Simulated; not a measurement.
C2H10Al2O2⁺, that is (H2Al-mu-OMe)2 with one electron fewer. Total charge 1; doublet. Geometry PBE-D4/def2-SVP, that of the neutral singlet; atoms count from 1.

Cartesian coordinates in Å:
```
Al -0.529 -0.491 -1.240
H 0.486 -1.005 -2.367
H -2.116 -0.508 -1.455
O -0.070 1.143 -0.423
C -0.608 2.435 -0.702
Al 0.527 0.490 1.240
H -0.490 1.003 2.365
H 2.114 0.507 1.455
O 0.069 -1.144 0.422
C 0.610 -2.434 0.703
H -1.489 2.347 -1.372
H 0.155 3.074 -1.194
H -0.938 2.925 0.238
H -0.116 -3.040 1.284
H 1.549 -2.338 1.288
H 0.846 -2.965 -0.243
```

(1) Estimate the Mulliken populations from the PBE0/def2-TZVP orbitals of the program.

(2) Where does the spin sit?

(3) And the Mayer bond orders between heavy atoms (over 0.3)?

## Answers

(1) 
```
atom  charge (e)  spin (α − β)
 Al1        0.45          0.11
  H2        0.04          0.20
  H3        0.04          0.20
  O4       -0.29         -0.01
  C5       -0.25          0.00
 Al6        0.45          0.11
  H7        0.04          0.19
  H8        0.04          0.19
  O9       -0.29         -0.01
 C10       -0.25          0.00
 H11        0.16          0.00
 H12        0.18          0.00
 H13        0.16          0.00
 H14        0.18          0.00
 H15        0.16          0.00
 H16        0.16          0.00
```
Mulliken values depend strongly on the basis.

(2) Summed by element: Al 0.22, H 0.79, O -0.01, C 0.01, of 1 unpaired in all. Largest on single atoms: H3 0.20, H2 0.20, H7 0.19.

(3) Al1–O4 0.72 (1.88 Å); Al1–O9 0.72 (1.88 Å); O4–C5 0.88 (1.43 Å); O4–Al6 0.71 (1.88 Å); Al6–O9 0.72 (1.88 Å); O9–C10 0.88 (1.43 Å).
